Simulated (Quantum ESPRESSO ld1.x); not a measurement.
All-electron atom: Pb III in [Hg]. Method: non-relativistic Kohn-Sham, PBE, spin-unpolarised, spherical densities, point nucleus; relativity is left out, which matters for an element this heavy; computed with ld1.x of Quantum ESPRESSO 7.5.

Normalised radial functions P(r) = r R(r), r in bohr:

r               4p       5p       6s
0.0008229   0.0018   0.0008   0.0149
0.001115    0.0034   0.0014   0.0197
0.001499    0.0060   0.0026   0.0256
0.002032    0.0107   0.0046   0.0332
0.002732    0.0188   0.0081   0.0420
0.003703    0.0332   0.0143   0.0522
0.004978    0.0569   0.0246   0.0624
0.006747    0.0971   0.0419   0.0712
0.009071    0.1591   0.0687   0.0751
0.01229     0.2547   0.1099   0.0693
0.01653     0.3830   0.1651   0.0486
0.0224      0.5409   0.2330   0.0078
0.03012     0.6805   0.2924  -0.0478
0.04049     0.7220   0.3084  -0.1018
0.05487     0.5378   0.2255  -0.1203
0.07378     0.0568   0.0141  -0.0656
0.09999    -0.6255  -0.2787   0.0612
0.1344     -1.0449  -0.4405   0.1662
0.1822     -0.6799  -0.2383   0.1177
0.2449      0.4583   0.2801  -0.0934
0.332       1.5732   0.6442  -0.2468
0.4463      1.7275   0.3337  -0.0932
0.6049      1.0557  -0.5072   0.2557
0.8132      0.3808  -1.1164   0.3681
1.102       0.0715  -1.0656   0.0369
1.482       0.0067  -0.6114  -0.4623
1.992       0.0002  -0.2201  -0.7440
2.7         0.0000  -0.0447  -0.6574
3.63        0.0000  -0.0049  -0.3670
4.92        0.0000  -0.0002  -0.1200
6.615       0.0000  0.0000  -0.0211

4p: eigenvalue -615.50 eV, 2 radial nodes at r = 0.0758, 0.220 bohr, <r> = 0.429 bohr, 90 % of the charge inside 0.620 bohr. 5p: eigenvalue -96.360 eV, 3 radial nodes at r = 0.0749, 0.211, 0.508 bohr, <r> = 1.02 bohr, 90 % of the charge inside 1.47 bohr. 6s: eigenvalue -23.987 eV, 5 radial nodes at r = 0.0234, 0.0874, 0.218, 0.485, 1.13 bohr, <r> = 2.43 bohr, 90 % of the charge inside 3.49 bohr.

Run time: the run behind this took 1.4 s of wall time on one thread (processor not recorded).
